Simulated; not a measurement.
A geometry relaxed with PBE0-D4/def2-TZVP, charge 0, multiplicity 1:

```xyz
2

O      0.8112     0.0000     0.0000
Ge    -0.8112     0.0000     0.0000
```

Write the SMILES and the bond lengths and angles.

`[O+]#[Ge-]`
Bonded distances (Å): O1–Ge2 1.622.
